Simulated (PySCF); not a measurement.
Isomers of C5H10BNO, from PBE0-D3(BJ)/def2-SVP geometry optimisation, gas phase in PySCF 2.14.0. One conformer each, no zero-point energy, no frequencies.

Problem. Which isomer lies lower at this level?
A. BEt2(NCO) (`CCB(CC)N=C=O`): A = 2140, B = 1301, C = 880.0 MHz, dipole 2.08 D
B. `[CH3:1][C:2]#[C:3][B:4]([NH2:5])[O:6][CH2:7][CH3:8]` with C3–B4–O6–C7 -3°, B4–O6–C7–C8 -88°: A = 2320, B = 1294, C = 892.1 MHz, dipole 1.37 D

Solution. A. That is BEt2(NCO), `C(=O)=NB(CC)CC`, 8.7 kcal/mol below the other.

```csv
SMILES,mapped SMILES,E (Eh),relative (kcal/mol),relative (kJ/mol),dipole (D)
CCB(CC)N=C=O,–,-350.77958,0.0,0.0,2.08
CC#CB(N)OCC,[CH3:1][C:2]#[C:3][B:4]([NH2:5])[O:6][CH2:7][CH3:8],-350.76569,8.7,36.5,1.37
```

Time and hardware: of two timed runs behind this (PBE0-D3(BJ)/def2-SVP geometry optimisation), the shorter needed 80 s of wall time and the longer 2.2 min, on one thread of Arm Neoverse V1 or Intel Xeon Platinum 8488C. Shared hosts.
